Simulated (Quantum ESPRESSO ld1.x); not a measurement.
Results of a calculation; reference values are marked as such.
Species: No2+. Configuration: [Rn] 5f14.

Code: ld1.x of Quantum ESPRESSO 7.5. Model: Dirac Kohn-Sham, LDA (Slater exchange, Perdew-Zunger correlation), spin-unpolarised, spherical densities, point nucleus; speed of light set to 13703.6 atomic units (100 times the physical value, a model run).

Energy parts (eV):
| part | energy |
|---|---|
| total | -892069 |
| kinetic | 891864 |
| electron-nucleus | -2116768 |
| Hartree | 346581 |
| exchange-correlation | -13746 |

Orbitals (lengths in bohr, moments of r in powers of bohr; r(max) is where P^2 peaks):
orbital  occ.  eigenvalue (eV)  r(max)      <r^2>       <r^4>  small-component weight
1s1/2       2      -124406.850  0.0099  0.0002933   2.164e-07                1.37e-05
2s1/2       2       -22037.235   0.053   0.004468  0.00003328                3.11e-06
2p1/2       2       -21401.207   0.041   0.003270  0.00002049                3.12e-06
2p3/2       4       -21400.785   0.041   0.003270  0.00002049                3.12e-06
3s1/2       2        -5743.364   0.143    0.02650    0.001036                1.10e-06
3p1/2       2        -5423.793   0.133    0.02404   0.0008887                1.10e-06
3p3/2       4        -5423.695   0.133    0.02404   0.0008887                1.10e-06
3d3/2       4        -4824.553   0.103    0.01800   0.0005544                1.09e-06
3d5/2       6        -4824.525   0.103    0.01800   0.0005544                1.09e-06
4s1/2       2        -1526.913   0.308     0.1149     0.01860                4.11e-07
4p1/2       2        -1373.788   0.303     0.1141     0.01869                4.02e-07
4p3/2       4        -1373.762   0.303     0.1141     0.01869                4.02e-07
4d3/2       4        -1086.170   0.289     0.1103     0.01835                3.83e-07
4d5/2       6        -1086.163   0.289     0.1103     0.01835                3.83e-07
4f5/2       6         -682.881   0.240    0.09760     0.01620                3.51e-07
4f7/2       8         -682.879   0.240    0.09760     0.01620                3.51e-07
5s1/2       2         -339.691   0.613     0.4611      0.2967                1.42e-07
5p1/2       2         -276.454   0.628     0.4946      0.3477                1.32e-07
5p3/2       4         -276.447   0.628     0.4946      0.3477                1.32e-07
5d3/2       4         -163.581   0.659     0.5905      0.5227                1.10e-07
5d5/2       6         -163.579   0.659     0.5905      0.5227                1.10e-07
5f5/2       6          -29.111   0.755      1.137       2.646                6.45e-08
5f7/2       8          -29.111   0.755      1.137       2.646                6.45e-08
6s1/2       2          -53.801    1.33      2.455       8.799                2.89e-08
6p1/2       2          -36.835    1.46      3.162       15.17                2.21e-08
6p3/2       4          -36.834    1.46      3.163       15.17                2.21e-08

The highest occupied level is 5f5/2 at -29.111 eV. The density falls to 0.001 e/bohr^3 at r = 3.48 bohr.

Cost: the calculation behind this took 1.4 s of wall time on one thread (processor not recorded).
